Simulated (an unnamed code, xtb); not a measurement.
**Relative energy of two structures of C2H5BClGa**

Structure I: a singlet given by its coordinates. Structure II: a singlet given by its coordinates. Both are isolated molecules in the gas phase, relaxed with PBE-D3(BJ)/def2-SVP.

I (Å):

```xyz
10

C     0.4519   -0.2106   -0.2134
C     1.1924    0.9839    0.3520
B     0.7288    1.8224    1.4813
Cl    1.9278    3.1146    2.0696
Ga    3.0759    0.7051    1.6310
H     1.1170   -1.0718   -0.4440
H    -0.0639    0.0489   -1.1632
H    -0.3242   -0.5709    0.4911
H     1.9378    1.4338   -0.3471
H    -0.2067    1.6366    2.2310
```

Close contacts (Å): C1–C2 1.51, C2–B3 1.48, C2–Ga5 2.29, B3–Cl4 1.86, B3–Ga5 2.60, Cl4–Ga5 2.70, C1–H6 1.11, C1–H7 1.11, C1–H8 1.11, C2–H9 1.12, B3–H10 1.21.

II (Å):

```
atom    x (Å)    y (Å)    z (Å)
   C   0.5428   0.7156  -1.0544
   C   0.3434  -0.3768  -0.0018
   B  -0.7328   0.8994  -0.1747
  Cl  -0.7153   2.1096   1.2896
  Ga  -1.4930  -0.4196   1.5900
   H  -1.8762   0.6713  -0.5641
   H   0.4324   0.3945  -2.1018
   H   1.3904   1.3986  -0.8864
   H   0.1196  -1.3887  -0.3861
   H   1.0850  -0.3817   0.8198
```

Close contacts (Å): C1–C2 1.53, C1–B3 1.56, C2–B3 1.68, C2–Ga5 2.43, B3–Cl4 1.90, B3–Ga5 2.33, Cl4–Ga5 2.66, C1–H7 1.10, C1–H8 1.10, C2–H9 1.11, C2–H10 1.11, B3–H6 1.23.

Problem. Estimate E(II) − E(I) at the level CCSD(T)/def2-SVP + ΔMP2/def2-TZVPP.

Solution. Calculated at CCSD(T)/def2-SVP + ΔMP2/def2-TZVPP: E(II) − E(I) = +2.5 kcal/mol, so structure I lies lower.

How the difference moves with the method:

```json
{"level": "PBE-D3(BJ)/def2-SVP", "geometry": "PBE-D3(BJ)/def2-SVP", "E(II) − E(I) (kcal/mol)": "−0.8", "departure from the last row (kcal/mol)": "−3.3", "job, with rough time for the two": "optimisation, 44 s"}
{"level": "HF/def2-SVP", "geometry": "PBE-D3(BJ)/def2-SVP", "E(II) − E(I) (kcal/mol)": "+8.3", "departure from the last row (kcal/mol)": "+5.8", "job, with rough time for the two": "part of the CCSD(T) run"}
{"level": "MP2/def2-SVP", "geometry": "PBE-D3(BJ)/def2-SVP", "E(II) − E(I) (kcal/mol)": "+1.1", "departure from the last row (kcal/mol)": "−1.4", "job, with rough time for the two": "part of the CCSD(T) run"}
{"level": "CCSD(T)/def2-SVP", "geometry": "PBE-D3(BJ)/def2-SVP", "E(II) − E(I) (kcal/mol)": "+3.0", "departure from the last row (kcal/mol)": "+0.5", "job, with rough time for the two": "single point"}
{"level": "CCSD(T)/def2-SVP + ΔMP2/def2-TZVPP", "geometry": "PBE-D3(BJ)/def2-SVP", "E(II) − E(I) (kcal/mol)": "+2.5", "departure from the last row (kcal/mol)": "", "job, with rough time for the two": "single point, 54 s"}
```

PBE-D3(BJ)/def2-SVP puts the two in the other order. The largest departure from CCSD(T)/def2-SVP + ΔMP2/def2-TZVPP is that of HF/def2-SVP, 5.8 kcal/mol. Levels run at GFN2-xTB geometries aren't shown. The last row adds to CCSD(T) the change of the MP2 difference between the two basis sets, here −0.5 kcal/mol.

With harmonic frequencies from PBE-D3(BJ)/def2-SVP (ideal gas, rigid rotor, one conformer each, 298.15 K, 1 atm): on the last row, ΔE + ΔZPE = +2.6, ΔH = +2.3, ΔG = +3.2 kcal/mol.

The correlated steps freeze 17 core orbitals; the filled d shell of Ga is correlated, in a basis made for valence electrons. Run with the unnamed code; the last row on 2 threads of Arm Neoverse V1 on a shared host.

Time and hardware: 14 timed runs behind this (inputs of 10 atoms), on 2 threads of Arm Neoverse V1. The machines were shared, so the times are rough. The unnamed code was a development build.
